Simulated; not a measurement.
Md, 101 electrons, occupied as [Rn] 5f11 7s2 7p2 (not the ground configuration). Method: scalar-relativistic Kohn-Sham, LDA (Slater exchange, Perdew-Wang correlation), spin-unpolarised, spherical densities, point nucleus; computed with a radial shooting solver on a logarithmic mesh with Libxc functionals.

Local quantities along the radius. ELF = 1/(1 + alpha^2) is the electron localisation function; alpha = (tau - tau_W)/tau_unif compares the Pauli kinetic energy density with that of the uniform gas; 4 pi r^2 rho is in e/bohr; s = |grad rho|/(2 (3 pi^2)^(1/3) rho^(4/3)) is the reduced gradient. tau is taken from the large components.

r (bohr)	ELF	alpha	4 pi r^2 rho	s
0.0008086	1.000	0.01682	29.26	1.072
0.0009565	1.000	0.01857	35.60	0.9858
0.001122	1.000	0.02060	42.67	0.9160
0.001328	0.999	0.02324	51.27	0.8544
0.001558	0.999	0.02641	60.64	0.8059
0.001843	0.999	0.03069	71.66	0.7649
0.002163	0.999	0.03603	83.16	0.7345
0.002559	0.998	0.04353	96.03	0.7113
0.003003	0.997	0.05334	108.6	0.6972
0.003552	0.995	0.06784	121.5	0.6905
0.004168	0.992	0.08786	132.7	0.6917
0.004892	0.986	0.1175	142.0	0.7002
0.005787	0.973	0.1653	148.6	0.7160
0.006791	0.947	0.2372	151.1	0.7358
0.008033	0.886	0.3580	149.6	0.7567
0.009427	0.775	0.5392	144.7	0.7673
0.01115	0.600	0.8172	137.7	0.7509
0.01309	0.437	1.135	132.0	0.6882
0.01548	0.344	1.382	130.6	0.5654
0.01817	0.348	1.369	136.6	0.4258
0.02149	0.445	1.116	151.7	0.3174
0.02522	0.587	0.8390	171.9	0.2823
0.02983	0.706	0.6452	192.7	0.3063
0.03501	0.749	0.5787	203.8	0.3629
0.04108	0.713	0.6347	201.0	0.4296
0.0486	0.576	0.8583	184.9	0.4754
0.05703	0.410	1.200	167.7	0.4420
0.06746	0.351	1.358	162.4	0.3102
0.07917	0.455	1.095	174.9	0.2074
0.09365	0.628	0.7699	194.8	0.2175
0.1099	0.700	0.6542	199.0	0.3042
0.13	0.620	0.7833	176.8	0.4096
0.1526	0.414	1.191	145.0	0.4265
0.1805	0.326	1.437	129.3	0.2675
0.2118	0.485	1.030	139.0	0.1573
0.2485	0.672	0.6993	150.2	0.2164
0.294	0.703	0.6506	136.1	0.3616
0.345	0.561	0.8847	100.5	0.5050
0.4081	0.329	1.428	67.08	0.5081
0.4789	0.339	1.395	54.74	0.3119
0.5665	0.560	0.8864	53.70	0.2511
0.6648	0.633	0.7615	49.97	0.3373
0.7865	0.557	0.8922	40.06	0.4364
0.9229	0.469	1.064	29.94	0.4837
1.092	0.460	1.083	21.82	0.5076
1.281	0.503	0.9937	15.84	0.5773
1.516	0.499	1.003	10.37	0.7333
1.779	0.382	1.272	6.181	0.9350
2.087	0.212	1.929	3.468	1.072
2.469	0.146	2.417	2.087	0.9525
2.897	0.249	1.736	1.568	0.7574
3.427	0.492	1.016	1.270	0.7687
4.022	0.582	0.8472	0.9790	0.9448
4.758	0.511	0.9781	0.6548	1.244
5.583	0.377	1.285	0.3871	1.672
6.605	0.225	1.855	0.1882	2.399
7.751	0.106	2.904	0.07831	3.610
9.169	0.033	5.410	0.02455	6.002
10.76	0.007	11.78	0.006230	10.60
12.73	0.001	33.41	0.001071	21.30
14.94	0.000	114.6	0.0001419	46.13

On this mesh the ELF has minima near r = 0.015, 0.067, 0.18, 0.41, 1.1, 2.5 bohr, which separate the shells, and maxima near 0.035 (0.75), 0.11 (0.70), 0.29 (0.70), 0.66 (0.63), 1.3 (0.50), 4.0 (0.58).

Self-consistent cycle (total energy in hartree, residual of the potential): 1: -35635.28454, 1e+01; 2: -35638.04088, 7e+00; 3: -35636.60702, 1e+00; 4: -35635.98198, 2e-01; 5: -35635.97002, 2e-02; 6: -35635.97469, 7e-03; 7: -35635.97491, 3e-03; 8: -35635.97494, 1e-03; 9: -35635.97495, 8e-05; 10: -35635.97495, 3e-05; 11: -35635.97495, 6e-06; 12: -35635.97495, 4e-08; 13: -35635.97495, 2e-08.

The calculation behind this took 0.22 s (wall time) on one thread (processor not recorded).
